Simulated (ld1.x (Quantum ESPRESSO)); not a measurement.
## PBE PAW dataset for arsenic, scalar-relativistic all-electron reference.

Input for ld1.x (Quantum ESPRESSO) 7.5:

```
&input
   title='As', zed=33., rel=1, dft='PBE', iswitch=3,
   config='[Ar] 3d10 4s2 4p2 4d-2',
   nld=3, rlderiv=2.30, eminld=-4.0, emaxld=5.0, deld=0.02
 /
 &inputp
   pseudotype=3, lpaw=.true., tm=.true., lloc=-1, rcloc=1.30,
   nlcc=.true., new_core_ps=.true., rcore=1.45,
   which_augfun='BESSEL', rmatch_augfun=1.60,
   file_pseudopw='As.UPF', file_wfcaegen='ae.wfc', file_wfcncgen='nc.wfc', file_beta='beta', file_chi='chi', file_wfcusgen='us.wfc'
 /
6
4S  1  0   2.00   0.00  1.60  1.90  0.0
4S  1  0   0.00  -1.20  1.60  1.90  0.0
4P  2  1   2.00   0.00  1.70  2.10  0.0
4P  2  1   0.00   0.20  1.70  2.10  0.0
4D  3  2  -2.00   0.30  1.55  1.75  0.0
4D  3  2  -2.00   2.35  1.55  1.75  0.0
 &test
   configts(1)='4s2 4p2'
 /
```

Command:

```bash
ld1.x < As.in > As.out
```

Output (shortened: banner, matrices, multipoles, cross overlaps and the repeated all-electron block are left out):

```
[... start of the log left out ...]
     s(3S/3S) =  1.000000  <r> =   0.5982  <r2> =    0.4125  r(max) =   0.5239
     s(3P/3P) =  1.000000  <r> =   0.6171  <r2> =    0.4475  r(max) =   0.5239
     s(3D/3D) =  1.000000  <r> =   0.6773  <r2> =    0.5797  r(max) =   0.4740
     s(4S/4S) =  1.000000  <r> =   1.8749  <r2> =    4.0210  r(max) =   1.5936
     s(4P/4P) =  1.000000  <r> =   2.3132  <r2> =    6.2065  r(max) =   1.8984

     ------------------------ End of All-electron run ------------------------

     --------------------- Generating PAW atomic setup --------------------

      Generating local potential from pseudized AE potential:
      Matching radius rcloc =   1.3000

      Local pseudo, rcloc= 1.289 Estimated cut-off energy=    14.47 Ry

      Computing core charge for nlcc:

       r > 1.46 : true rho core
      Core charge pseudized with two Bessel functions
      Integrated core pseudo-charge :   6.20
      Wfc-us  4S rcutus= 1.922  Estimated cut-off energy=    12.82 Ry
      Wfc-us  4S rcutus= 1.922  Estimated cut-off energy=    13.94 Ry
      Wfc-us  4P rcutus= 2.124  Estimated cut-off energy=    16.93 Ry
      Wfc-us  4P rcutus= 2.124  Estimated cut-off energy=    20.02 Ry
      Wfc-us  4D rcutus= 1.739  Estimated cut-off energy=    34.57 Ry
      Wfc-us  4D rcutus= 1.739  Estimated cut-off energy=    37.38 Ry

     Required augmentation: BESSEL   radius:    1.600000
     Suggested rho cutoff for augmentation:  38.13 Ry

 %%%%%%%%%%%%%%%%%%%%%%%%%%%%%%%%%%%%%%%%%%%%%%%%%%%%%%%%%%%%%%%%%%%%%%%%%%%%%%
     Error in routine new_paw_hamiltonian (1):
     negative rho
 %%%%%%%%%%%%%%%%%%%%%%%%%%%%%%%%%%%%%%%%%%%%%%%%%%%%%%%%%%%%%%%%%%%%%%%%%%%%%%

     stopping ...
```

The run stopped because the spherical valence density built from the smooth waves and the augmentation charge turned negative at some radius.

The run took about 0.17 s on one core of a shared server CPU.
